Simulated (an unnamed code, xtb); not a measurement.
PBE against PBE0 for CH7NSi (SMILES NC[SiH3]), multiplicity 1. Each level is taken at its own relaxed geometries (xtb for GFN2-xTB; the unnamed code for the rest; where no basis is named, def2-TZVP; correlated levels with the program's default frozen cores; DFT functionals carry a dispersion term only where D3 is named).

The structure compared is the lowest at PBE0 among those that both levels reach and that pass the checks made (modes over 15 cm⁻¹, clear bonding, no singlet with degenerate open orbitals and, where defined, T1 under 0.022 for singlets or 0.03 for open shells and <S²> within 0.1 of the pure value). Its geometry at PBE0:

```xyz
10

N      1.3833     0.5935     0.1803
C      0.4774    -0.4748    -0.2260
Si    -1.2940    -0.0466     0.2531
H      2.3444     0.3640    -0.0399
H      1.1655     1.4553    -0.3034
H      0.5136    -0.7334    -1.2964
H      0.7434    -1.3877     0.3177
H     -2.2287    -1.0728    -0.2854
H     -1.6594     1.2757    -0.3292
H     -1.4456     0.0268     1.7289
```
Charge 0, spin multiplicity 1.

```
quantity                                                                                                                                    GFN2-xTB         PBE   PBE0    MP2
------------------------------------------------------------------------------------------------------------------------------------------  --------  ----------  -----  -----
lost N–H, N–H, Si–H, Si–H …; formed N–H, N–H, N–H, Si–H … (bonds: 2 C–H, 1 C–N, 1 C–Si, 3 H–N, 2 H–Si) (C1) above NC[SiH3] (C1) (kcal/mol)         -  (withheld)   47.2   51.7
mean C–H bond (Å)                                                                                                                              1.098  (withheld)  1.099  1.096
mean C–Si bond (Å)                                                                                                                             1.906  (withheld)  1.884  1.885
mean N–C bond (Å)                                                                                                                              1.458  (withheld)  1.458  1.470
mean N–H bond (Å)                                                                                                                              1.015  (withheld)  1.012  1.014
mean Si–H bond (Å)                                                                                                                             1.464  (withheld)  1.488  1.480
highest mode (cm⁻¹)                                                                                                                             3409  (withheld)   3605   3594
harmonic zero-point energy (kcal/mol)                                                                                                          48.09  (withheld)  49.67  50.36
```

**Question.** Estimate the withheld PBE values from the levels shown.

**Answer.** 
- lost N–H, N–H, Si–H, Si–H …; formed N–H, N–H, N–H, Si–H … (bonds: 2 C–H, 1 C–N, 1 C–Si, 3 H–N, 2 H–Si) (C1) above NC[SiH3] (C1) (kcal/mol), PBE: 44.0
- mean C–H bond (Å), PBE: 1.106
- mean C–Si bond (Å), PBE: 1.896
- mean N–C bond (Å), PBE: 1.471
- mean N–H bond (Å), PBE: 1.022
- mean Si–H bond (Å), PBE: 1.497
- highest mode (cm⁻¹), PBE: 3475
- harmonic zero-point energy (kcal/mol), PBE: 48.06

PBE − PBE0: lost N–H, N–H, Si–H, Si–H …; formed N–H, N–H, N–H, Si–H … (bonds: 2 C–H, 1 C–N, 1 C–Si, 3 H–N, 2 H–Si) (C1) above NC[SiH3] (C1) (kcal/mol) -3.2; mean C–H bond (Å) +0.008; mean C–Si bond (Å) +0.012; mean N–C bond (Å) +0.013; mean N–H bond (Å) +0.010; mean Si–H bond (Å) +0.009; highest mode (cm⁻¹) -130; harmonic zero-point energy (kcal/mol) -1.61.

A dash: that level gave no like point that passes the checks.

Energy differences are electronic, without zero-point terms. The ab initio and DFT runs are restricted. MP2 started from a stationary point reached with PBE/def2-TZVP. Only some starts were tried; other isomers or loose complexes may lie lower. Modes are matched by rank, not by symmetry. 

PBE0 is itself an approximate functional, so these are differences between two approximations. Differences are taken before rounding.
Bonds are judged by distance (1.2 times the sum of covalent radii, 1.32 for bridging hydrogen, 1.5 where pieces are held stiffly; atoms across a flat four-ring of two O, N, S or halogen bridges, and doubly bridged s-block atoms, are not joined).
